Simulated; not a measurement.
Values are calculated unless marked as measured or tabulated.
Species: Cr4+. Configuration: [Ar] 3d2 (the NIST ground configuration).

Level of theory: Dirac Kohn-Sham, BLYP, spin-unpolarised, spherical densities, point nucleus; open shells are shared between the two j in proportion to 2j + 1 (a radial shooting solver on a logarithmic mesh with Libxc functionals).

Energy parts (eV):
| part | energy |
|---|---|
| total | -28492.652 |
| kinetic | 28832.832 |
| electron-nucleus | -66818.888 |
| Hartree | 10777.646 |
| exchange-correlation | -1284.242 |

Orbitals (lengths in bohr, moments of r in powers of bohr; r(max) is where P^2 peaks):
orbital,occ.,eigenvalue (eV),r(max),<1/r>,<r>
1s1/2,2,-5943.293,0.04160,23.88,0.06355
2s1/2,2,-730.1037,0.2436,5.066,0.2930
2p1/2,2,-629.5034,0.1961,5.007,0.2579
2p3/2,4,-620.8549,0.1984,4.931,0.2608
3s1/2,2,-132.5153,0.7674,1.617,0.8754
3p1/2,2,-104.0477,0.7778,1.506,0.9123
3p3/2,4,-102.9205,0.7841,1.490,0.9197
3d3/2,0.8,-58.0383,0.7615,1.238,1.023
3d5/2,1.2,-57.9114,0.7632,1.234,1.025

The highest occupied level is 3d5/2 at -57.911 eV. For comparison, the ionisation energy in NIST's Atomic Spectra Database is 69.46 eV (semi-empirical). In exact Kohn-Sham theory the highest level is minus the ionisation energy, but local and semilocal functionals leave it too shallow, through self-interaction and a potential that decays too fast; potentials with the right tail come closer. Summed over all electrons, <r^2> = 10.94 bohr^2, which gives a Langevin (diamagnetic) susceptibility term of -8.67 x 10^-6 cm^3/mol. The density falls to 0.001 e/bohr^3 at r = 2.55 bohr.

Beside tabulated values, note that spin-unpolarised runs miss the spin-polarisation part of the exchange energy of open shells.

The calculation behind this took 0.12 s on one thread (processor not recorded).
